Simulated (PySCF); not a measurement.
PySCF was given this input:
```python
from pyscf import gto, scf, mp

mol = gto.M(
    atom='''
O    -0.000000   -0.000000   -0.107036
H     0.000000    0.000000    0.856289
''',
    basis='cc-pvtz',
    charge=0,
    spin=1,
    verbose=4,
)

mf = scf.UHF(mol)
mf.kernel()

pt = mp.MP2(mf, frozen=1)
pt.kernel()
print('E(MP2) = %.10f' % pt.e_tot)
mf.analyze()
```

Q: What does this run give for the number of basis functions, SCF-reference <S^2>?

A: 
| Quantity | Value |
|---|---|
| number of basis functions | 44 |
| SCF-reference <S^2> | 0.756 |

These values belong to the state on which the SCF converged, which isn't shown to be the lowest.
